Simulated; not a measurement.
Reaction (redistribution): `[CH3][V]([NH2])(=[O])[F]` + `N[SiH2][SiH2]Cl` → `[CH3][V](=[O])([F])[Cl]` + `N[SiH2][SiH2]N`

Computed with an electronic-structure code on PBE0-D4/def2-TZVP structures; ΔE is electronic, products minus reactants. CBS: MP2 limit from def2 TZ/QZ plus the TZ coupled-cluster correction, frozen cores. DFT in def2-TZVPP. B3LYP here is the variant with VWN-RPA as its local correlation; programs differ in this. For V outer-core shells are correlated without core-valence functions, which leaves a few kJ/mol of doubt a bond. Scalar relativity is left out up to krypton. Each species was taken in one conformer, which may not be the lowest.

```
         level  ΔE (eV)
     r2SCAN-D4     0.01
       PBE0-D4     0.05
      B3LYP-D4     0.04
        revPBE     0.07
       r2SCANh     0.02
  MP2/def2-SVP     0.03
MP2/def2-QZVPP    -0.02
 MP2/CBS(def2)    -0.01
```

Q: What does CCSD(T)/CBS give? (Best estimate.)

A: the program gave: +0.08 eV. The listed levels differ from it by -0.07, -0.03, -0.04, -0.01, -0.06, -0.05, -0.10, -0.09 eV.

Largest T1 diagnostic among the species: 0.032, so the coupled-cluster value is less sure than usual.

Leaving LDA and LC-ωPBE aside and taking each functional with its dispersion term where it has one, the values, not all of them listed here, spread over 0.09 eV, from B97M-V to PBE-D4.

CCSD(T)/CBS has its own doubt, a few kJ/mol and more with outer-core shells, so smaller differences from it don't rank the levels.

Wall-clock times of runs on species here (8 to 12 atoms): PBE-D4/def2-TZVPP single point (4 runs), 1.2 to 6 s each; B3LYP-D4/def2-TZVPP single point (4 runs), 2.3 to 9.5 s each; MP2/def2-QZVPP single point (4 runs), 11 to 48 s each; CCSD(T)/def2-TZVPP single point (4 runs), 29 s to 7.2 min each. They ran on 2 to 4 threads of various Arm Neoverse and Intel Xeon processors. The hosts were shared, and the program was a development build.
